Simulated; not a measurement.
Reactions of CH8ClNSi2, SMILES `[SiH3]CN[SiH2]Cl`.

Isolated molecules relaxed with PBE0-D4/def2-TZVP; ΔE leaves out vibrations. CCSD(T)/CBS adds triple-zeta CCSD(T) − MP2 to the extrapolated MP2 energy (def2 sets, frozen cores). This one scheme is used for every species. Open shells (•) are unrestricted, without spin–orbit coupling. For Ge outer-core shells are correlated without core-valence functions, which leaves a few kJ/mol of doubt a bond. Scalar relativity is left out up to krypton. Each species was taken in one conformer, which may not be the lowest.

Q: Order these by ΔE at CCSD(T)/CBS, lowest first. (An estimate is asked.)
A. `[SiH3]CN[SiH2]Cl` + `[OH][Ge][F]` → `F[SiH2]NC[SiH3]` + `[OH][Ge][Cl]`
B. `[SiH3]CN[SiH2]Cl` + `C=CCN` → `C=CCN[SiH2]Cl` + `NC[SiH3]`
C. `[SiH3]CN[SiH2]Cl` → `[CH2][SiH3]`• + `[NH][SiH2]Cl`•
D. `[SiH3]CN[SiH2]Cl` → `[CH2]` (triplet) + `[SiH3]N[SiH2]Cl`
E. `[SiH3]CN[SiH2]Cl` → `CN([SiH3])[SiH2]Cl`
F. `[SiH3]CN[SiH2]Cl` + `CCF` → `FC[SiH3]` + `CCN[SiH2]Cl`

A: E (-0.69 eV), A (-0.45 eV), B (-0.07 eV), F (+0.16 eV), D (+3.42 eV), C (+4.08 eV).

Largest T1 diagnostic: 0.015, for `[OH][Ge][F]`.

Wall-clock times of runs on species here: PBE0-D4/def2-TZVP vibrational analysis (12 runs), 1.9 s to 3 min each. They ran on 2 to 4 threads of various AMD EPYC, Arm Neoverse and Intel Xeon processors (where recorded). Some shared hosts; development build.
